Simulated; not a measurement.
Reaction (ligand exchange at the Al–C bond): `[CH3][Al]([SiH3])[Cl]` + H–F → `[F][Al]([SiH3])[Cl]` + CH₄

Computed with an electronic-structure code on PBE0-D4/def2-TZVP structures; ΔE is electronic, products minus reactants. CBS: MP2 limit from def2 TZ/QZ plus the TZ coupled-cluster correction, frozen cores. This one scheme is used for every species. DFT in def2-TZVPP.

CCSD(T)/CBS gives -188.7 kJ/mol.

Question: Another level gave -193.7 kJ/mol. Which?
A. CAM-B3LYP/def2-TZVPP
B. r2SCAN-D4/def2-TZVPP
C. PBE-D4/def2-TZVPP
D. RPA@PBE/def2-TZVPP

Answer: B. r2SCAN-D4 -193.7, PBE-D4 -180.9, CAM-B3LYP -202.0, RPA@PBE/def2-TZVPP -188.5 kJ/mol.

Largest T1 diagnostic among the species: 0.012.

Leaving LDA and LC-ωPBE aside and taking each functional with its dispersion term where it has one, the values, not all of them listed here, spread over 19.4 kJ/mol, from B2PLYP to revPBE-D4. LDA lies +6.1 kJ/mol from PBE without D4. The D4 term adds +5.4 kJ/mol with B3LYP and +3.2 kJ/mol with PBE0; it sums over pairs of atoms, weighted by their polarisabilities, and B3LYP, whose exchange is more repulsive, gets the larger term. At CCSD(T), def2-SVP lies −13.3 kJ/mol from the extrapolated value and def2-TZVPP −0.4 kJ/mol.

B3LYP here is the variant with VWN-RPA as its local correlation; programs differ in this.

CCSD(T)/CBS has its own doubt, a few kJ/mol and more with outer-core shells, so smaller differences from it don't rank the levels.

Wall times of runs on species here (2 to 10 atoms): revPBE-D4/def2-TZVPP single point (4 runs), 0.15 to 1.6 s each; PBE-D4/def2-TZVPP single point (4 runs), 0.2 to 1.9 s each; PBE0-D4/def2-TZVP relaxation (4 runs), 0.76 to 19 s each; PBE0-D4/def2-TZVP vibrational analysis (4 runs), 1.2 to 76 s each. They ran on 2 threads (processor not recorded). The program was a development build.
